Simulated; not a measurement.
Which is lower?

The two ends of one reaction step of C2H9NSi, singlet (PBE0-D4/def2-TZVP).

A:

```xyz
13
angstrom
Si 1.1287 1.0708 1.6118
N -0.2893 -0.1959 -0.6103
C -1.0081 -1.4211 -0.3886
C -0.2934 0.3122 -1.7593
H 1.3307 1.9019 0.3992
H -0.2990 1.0054 2.0083
H 1.8629 1.7447 2.7256
H 1.7147 -0.2831 1.4605
H -1.7515 -1.2591 0.3965
H -0.3132 -2.1771 -0.0136
H -1.5094 -1.8047 -1.2877
H 0.2496 1.2411 -1.9309
H -0.8228 -0.1349 -2.6114
```

B:

| atom | x (Å) | y (Å) | z (Å) |
| --- | --- | --- | --- |
| Si1 | 0.4383 | 0.5333 | 1.4788 |
| N2 | 0.1643 | -0.1066 | -0.0913 |
| C3 | -0.6024 | -1.3139 | -0.2763 |
| C4 | 0.1893 | 0.7467 | -1.2535 |
| H5 | 0.8311 | 1.6131 | -1.0780 |
| H6 | -0.7185 | 1.2681 | 2.0819 |
| H7 | 1.5713 | 1.4920 | 1.3912 |
| H8 | 0.7608 | -0.6004 | 2.3850 |
| H9 | -0.5374 | -1.9479 | 0.6109 |
| H10 | -0.2120 | -1.8889 | -1.1253 |
| H11 | -1.6673 | -1.1164 | -0.4734 |
| H12 | 0.5917 | 0.2042 | -2.1181 |
| H13 | -0.8094 | 1.1169 | -1.5318 |

Program: an electronic-structure code. Basis: def2-TZVPP. Cores are frozen in the correlated methods. B3LYP uses VWN-RPA correlation.

Task: Which structure is lower at CCSD(T), and by how much? (To be estimated.)

Result: The calculation gives: B, by 1.385 eV (electronic energy, against the other). By their contacts, A is a complex of C₂H₅N (C=NC) + SiH₄ and B is C₂H₉NSi (CN(C)[SiH3]).

All methods give the same order:

```tsv
method	E(B) − E(A) (eV)
SPW92	-1.699
PBE-D4	-1.379
BLYP-D4	-1.206
r2SCAN-D4	-1.471
B97M-V	-1.402
PBE0-D4	-1.540
B3LYP-D4	-1.356
r2SCAN0-D4	-1.587
BHLYP-D4	-1.503
CAM-B3LYP-D4	-1.464
wB97X-V	-1.503
wB97M-V	-1.453
B2PLYP	-1.376
PBE-QIDH	-1.622
RPA on PBE	-1.307
HF	-1.342
MP2	-1.525
CCSD	-1.416
CCSD(T)	-1.385
```

T1 diagnostic: at most 0.012.

For scale, one of the runs: CCSD(T)/def2-TZVPP, 261 basis functions, launched by `dft run in.yaml --threads 4 --pin off --events-out ev --progress --plain --max-ram 9574MiB`. Hardware: 4 CPU threads of an Arm Neoverse V1, shared host. Wall time 2.2 min; peak host memory 6.2 GiB.
